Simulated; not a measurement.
Born–Oppenheimer molecular dynamics of BBrH$_{4}$O (7 atoms, charge 0, multiplicity 1). It starts at the highest image of a converged band, a first-order saddle point between two minima.

Computed with an electronic-structure code, RKS PBE0/def2-SVP.

```yaml
ensemble: NVE (velocity Verlet)
time_step: 0.5 fs
steps_asked: 200
starting_velocities_drawn_for: 300 K
seed: 11062
```

First frame:

```xyz
7
Properties=species:S:1:pos:R:3
B 0.032 0.017 0.186
O -0.132 -0.073 1.642
H -1.059 -0.203 1.885
H 1.150 -0.181 -0.199
H -0.952 -0.156 -0.487
Br 0.162 2.435 0.514
H 0.048 1.217 1.599
```

Question: What does the run give?

Answer: All steps were run.

```
steps done                                               : 200
time covered                                             : 100 fs
mean temperature over the second half                    : 1083 K
spread of the potential energy over the second half      : 6.6 meV per atom
mean potential energy of the second half above the start : -72.2 meV per atom
```

The conserved energy stayed within 0.13 meV per atom of its start (net change 0.099 meV per atom), so the integration is sound. The kinetic energy rose, since the run started high on the potential surface and went downhill. It ends in pieces (BH3O + BrH), so much of that is their flight and rotation, not heat. A run of 0.1 ps of so small a system gives no equilibrium averages. The orbitals stay closed-shell, which can raise the energy where a bond breaks towards radicals; this wasn't checked here.

Question: What happens to the structure?

Answer: Between its relaxed ends the band would form B1–Br6, O2–H7 and break Br6–H7. These pairs go: B1–Br6 2.44 → 3.90 Å, O2–H7 1.30 → 5.44 Å, Br6–H7 1.64 → 1.42 Å. In the last frame they stand as before the step (other bonds may differ from the relaxed reactants and products). It ends as BH3O + BrH. Pairs count as bonded within 1.25 times the sum of covalent radii (0.12 Å more for H–H). Another seed would give other details.

Question: How do temperature and energy run in time?

Answer: 
```
time (fs)  T (K)  potential energy less start (eV)  conserved less start (meV/atom)
        0    300                             0.000                             0.00
        5    193                             0.069                             0.06
       10    153                             0.096                             0.10
       15    224                             0.050                             0.11
       20    269                             0.021                             0.10
       25    476                            -0.114                             0.04
       30    682                            -0.247                             0.00
       35    698                            -0.257                             0.05
       40    761                            -0.297                             0.10
       45    833                            -0.343                             0.11
       50    865                            -0.365                             0.08
       55   1000                            -0.453                             0.00
       60   1049                            -0.484                             0.02
       65   1038                            -0.476                             0.09
       70   1119                            -0.528                             0.11
       75   1123                            -0.531                             0.10
       80   1118                            -0.529                             0.04
       85   1159                            -0.555                             0.02
       90   1127                            -0.534                             0.05
       95   1113                            -0.525                             0.08
      100   1130                            -0.536                             0.10
```

The run took 4.2 min on 1 thread of AMD EPYC 9R45 96-Core Processor (Zen 5) (shared host), peak memory 0.2 GiB.
